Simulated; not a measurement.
Harmonic frequencies (cm⁻¹) at PBE0-D4/def2-TZVP from the program: 90, 114, 127, 309, 394, 492, 513, 565, 615, 794, 845, 864, 936, 942, 1232, 1455, 1458, 1945, 2205, 2219, 2225, 3071, 3167, 3180.

Which molecule is it?
A. `[CH3][SbH][SiH3]`
B. `C[CH2][SbH2]`
C. `[SiH3][CH2][SbH2]`
D. `[SiH3][SbH][SiH3]`

A.

Wall times of runs on species here: PBE0-D4/def2-TZVP vibrational analysis (4 runs), 87 s to 3.2 min each. They ran on 2 to 4 threads of Arm Neoverse V1 or Arm Neoverse V2 (where recorded). Some shared hosts; development build.
